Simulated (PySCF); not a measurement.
mercury atom (Hg), singlet (core potentials on Hg).

Here is a job for PySCF.
```python
from pyscf import gto, scf, dft

mol = gto.Mole()
mol.atom = '''
    Hg    0.00000000    0.00000000    0.00000000
'''
mol.basis = 'def2-svp'
mol.ecp = {'Hg': 'def2-svp'}
mol.verbose = 4
mol.build()

mf = dft.RKS(mol)
mf.xc = 'pbe'
mf.kernel()
```

Q: Give the total energy at the level PBE/def2-SVP (PySCF).

A: -153.5516 Eh

Q: Estimate the HOMO-LUMO gap that PBE/def2-SVP returns for this input.

A: 6.10 eV
